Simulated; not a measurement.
Neutral thorium, 90 electrons, occupied as [Rn] 6d2 7s2.

Method: scalar-relativistic Kohn-Sham, LDA (Slater exchange, VWN5 correlation), spin-polarised, spherical densities, finite nucleus; open shells are filled with parallel spins first (spin-orbit coupling, left out, can overturn this in heavy ions); Fermi nuclear charge, rms radius 5.7848 fm; computed with a radial shooting solver on a logarithmic mesh with Libxc functionals.

Energy parts (hartree):
total: -26420.2164
kinetic: 30752.0180
electron-nucleus: -66605.0302
Hartree: 9872.9052
exchange-correlation: -440.1094

Orbitals (lengths in bohr, moments of r in powers of bohr; r(max) is where P^2 peaks):
| orbital | occ. | eigenvalue (hartree) | r(max) | <r> |
|---|---|---|---|---|
| 1s down | 1 | -4036.109 | 0.008461 | 0.01411 |
| 1s up | 1 | -4036.109 | 0.008461 | 0.01411 |
| 2s up | 1 | -748.5843 | 0.05000 | 0.05927 |
| 2s down | 1 | -748.5833 | 0.05000 | 0.05927 |
| 2p up | 3 | -627.1963 | 0.04244 | 0.05488 |
| 2p down | 3 | -627.1955 | 0.04244 | 0.05488 |
| 3s up | 1 | -187.6201 | 0.1413 | 0.1529 |
| 3s down | 1 | -187.6196 | 0.1413 | 0.1529 |
| 3p up | 3 | -153.7092 | 0.1435 | 0.1566 |
| 3p down | 3 | -153.7086 | 0.1435 | 0.1566 |
| 3d up | 5 | -123.1241 | 0.1171 | 0.1422 |
| 3d down | 5 | -123.1234 | 0.1171 | 0.1422 |
| 4s up | 1 | -47.13580 | 0.3151 | 0.3321 |
| 4s down | 1 | -47.13491 | 0.3151 | 0.3321 |
| 4p up | 3 | -36.03898 | 0.3357 | 0.3567 |
| 4p down | 3 | -36.03808 | 0.3357 | 0.3567 |
| 4d up | 5 | -24.49022 | 0.3391 | 0.3709 |
| 4d down | 5 | -24.48918 | 0.3391 | 0.3709 |
| 4f up | 7 | -12.11666 | 0.2959 | 0.3703 |
| 4f down | 7 | -12.11556 | 0.2959 | 0.3703 |
| 5s up | 1 | -10.39770 | 0.6595 | 0.6972 |
| 5s down | 1 | -10.39491 | 0.6595 | 0.6972 |
| 5p up | 3 | -7.00216 | 0.7323 | 0.7847 |
| 5p down | 3 | -6.99940 | 0.7323 | 0.7847 |
| 5d up | 5 | -3.34274 | 0.8346 | 0.9293 |
| 5d down | 5 | -3.33964 | 0.8346 | 0.9289 |
| 6s up | 1 | -1.69785 | 1.411 | 1.535 |
| 6s down | 1 | -1.68469 | 1.408 | 1.529 |
| 6p up | 3 | -0.87127 | 1.678 | 1.881 |
| 6p down | 3 | -0.84935 | 1.671 | 1.870 |
| 7s up | 1 | -0.17708 | 3.477 | 3.993 |
| 7s down | 1 | -0.15387 | 3.537 | 4.124 |
| 6d up | 2 | -0.12969 | 2.440 | 3.109 |
| 6d down | 0 | -0.10103 | 2.432 | 3.206 |

The highest occupied level is 6d up at -3.529 eV. The spin density at the nucleus is 0.40 e/bohr^3 (1s -0.03, 2s -0.39, 3s -0.04, 4s 0.20, 5s -0.19, 6s -12.10, 7s 12.95). Summed over all electrons, <r^2> = 109.3 bohr^2, which gives a Langevin (diamagnetic) susceptibility term of -86.6 x 10^-6 cm^3/mol. The electron density at the nucleus is 5.703e+06 e/bohr^3 (large components only). The density falls to 0.001 e/bohr^3 at r = 5.45 bohr. Spin moment in Bohr magnetons: 2.

Run time: the run behind this took 2 s of wall time on one thread (processor not recorded).
